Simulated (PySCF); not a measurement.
Molecule: SMILES C(CCC)Br, C4H9Br.

Molfile (atoms numbered from 1):
```
C4H9Br
     RDKit          3D

 14 13  0  0  0  0  0  0  0  0999 V2000
   -1.9673   -0.1211   -0.2903 C   0  0  0  0  0  0  0  0  0  0  0  0
   -0.6680    0.2735    0.3939 C   0  0  0  0  0  0  0  0  0  0  0  0
    0.5682   -0.2178   -0.3533 C   0  0  0  0  0  0  0  0  0  0  0  0
    1.8466    0.1328    0.3739 C   0  0  0  0  0  0  0  0  0  0  0  0
    3.4288   -0.4634   -0.5904 Br  0  0  0  0  0  0  0  0  0  0  0  0
   -2.0737   -1.2157   -0.3445 H   0  0  0  0  0  0  0  0  0  0  0  0
   -2.0082    0.2648   -1.3214 H   0  0  0  0  0  0  0  0  0  0  0  0
   -2.8423    0.2729    0.2480 H   0  0  0  0  0  0  0  0  0  0  0  0
   -0.6554   -0.1249    1.4239 H   0  0  0  0  0  0  0  0  0  0  0  0
   -0.6196    1.3720    0.4958 H   0  0  0  0  0  0  0  0  0  0  0  0
    0.5149   -1.3109   -0.4909 H   0  0  0  0  0  0  0  0  0  0  0  0
    0.5931    0.2193   -1.3656 H   0  0  0  0  0  0  0  0  0  0  0  0
    1.9626    1.2171    0.5015 H   0  0  0  0  0  0  0  0  0  0  0  0
    1.9011   -0.3424    1.3627 H   0  0  0  0  0  0  0  0  0  0  0  0
  1  2  1  0
  2  3  1  0
  3  4  1  0
  4  5  1  0
  1  6  1  0
  1  7  1  0
  1  8  1  0
  2  9  1  0
  2 10  1  0
  3 11  1  0
  3 12  1  0
  4 13  1  0
  4 14  1  0
M  END
```

Geometry PBE0-D3(BJ)/def2-SVP throughout; GIAO in PySCF 2.14, gas phase, one conformer, non-relativistic; equivalent atoms averaged; basis pcSseg-1.

Task: How do the shifts δ (against TMS, HBr at the same level) depend on the functional? (ppm; last column core-seconds on shared hosts with different chips, so compare them loosely; the GGAs took longer than the global hybrids here, which isn't the general rule, and the cause wasn't traced)

Result: 
| functional | kind | C4 | C3 | C2 | C1 | Br5 | H13/H14 | H11/H12 | H6/H7/H8 | H9/H10 | core-s |
| --- | --- | --- | --- | --- | --- | --- | --- | --- | --- | --- | --- |
| HF | Hartree–Fock | 38.4 | 36.2 | 22.7 | 15.7 | 115.9 | 3.01 | 1.45 | 1.08 | 0.95 | 13 |
| LDA | LDA | 44.7 | 43.3 | 26.4 | 15.1 | 372.3 | 3.26 | 1.60 | 1.03 | 1.18 | 26 |
| PBE | GGA | 43.9 | 42.9 | 27.6 | 16.7 | 331.8 | 3.19 | 1.57 | 1.04 | 1.17 | 33 |
| BLYP | GGA | 45.4 | 45.0 | 29.1 | 17.4 | 336.1 | 3.20 | 1.59 | 1.07 | 1.19 | 33 |
| BP86 | GGA | 44.3 | 42.7 | 27.3 | 16.7 | 324.7 | 3.20 | 1.58 | 1.05 | 1.16 | 32 |
| OPBE | GGA | 42.7 | 39.0 | 26.3 | 16.6 | 298.3 | 3.16 | 1.57 | 1.03 | 1.16 | 32 |
| KT2 | GGA | 42.2 | 42.8 | 27.2 | 16.6 | 315.2 | 3.21 | 1.56 | 1.05 | 1.16 | 32 |
| KT3 | GGA | 42.7 | 41.9 | 27.8 | 17.3 | 301.6 | 3.16 | 1.56 | 1.05 | 1.17 | 32 |
| B97-D | GGA | 45.0 | 42.4 | 27.8 | 17.4 | 309.1 | 3.23 | 1.60 | 1.08 | 1.18 | 32 |
| B3LYP | global hybrid | 43.9 | 42.6 | 27.3 | 16.8 | 287.9 | 3.14 | 1.55 | 1.06 | 1.12 | 24 |
| PBE0 | global hybrid | 42.3 | 40.2 | 25.6 | 16.1 | 270.6 | 3.11 | 1.53 | 1.04 | 1.09 | 17 |
| mPW1PW91 | global hybrid | 42.5 | 40.0 | 25.6 | 16.3 | 264.6 | 3.11 | 1.52 | 1.04 | 1.08 | 24 |
| WP04 | global hybrid | 46.6 | 40.6 | 27.6 | 17.7 | 275.5 | 3.03 | 1.50 | 1.00 | 1.06 | 14 |
| B97-2 | global hybrid | 42.9 | 40.0 | 25.9 | 16.6 | 265.6 | 3.13 | 1.54 | 1.05 | 1.10 | 14 |
| BHandHLYP | global hybrid | 41.9 | 40.0 | 25.3 | 16.2 | 221.9 | 3.07 | 1.50 | 1.06 | 1.05 | 14 |
| CAM-B3LYP | range-separated hybrid | 41.5 | 41.0 | 25.8 | 15.9 | 271.2 | 3.04 | 1.51 | 1.05 | 1.09 | 20 |
| wB97X-D | range-separated hybrid | 40.8 | 39.5 | 24.9 | 16.1 | 257.7 | 3.01 | 1.49 | 1.03 | 1.05 | 19 |
| LC-wPBE | range-separated hybrid | 37.8 | 36.7 | 23.0 | 15.0 | 240.9 | 2.89 | 1.45 | 1.00 | 1.02 | 26 |

Task: Which nucleus moves most, in ppm?

Result: Br5 (bromine bonded to C): from 115.9 ppm with HF to 372.3 ppm with LDA. The smallest spread is 0.08 ppm, at H6/H7/H8. Proton shifts span only some 12 ppm, so a few tenths of a ppm matter as much there as several ppm in carbon.

Relativistic effects, spin–orbit coupling among them, are left out; they matter for Br and for the light atoms bonded to it.

Hardware for the timed runs behind this: one thread of various Arm Neoverse processors. The machines were shared with other jobs.
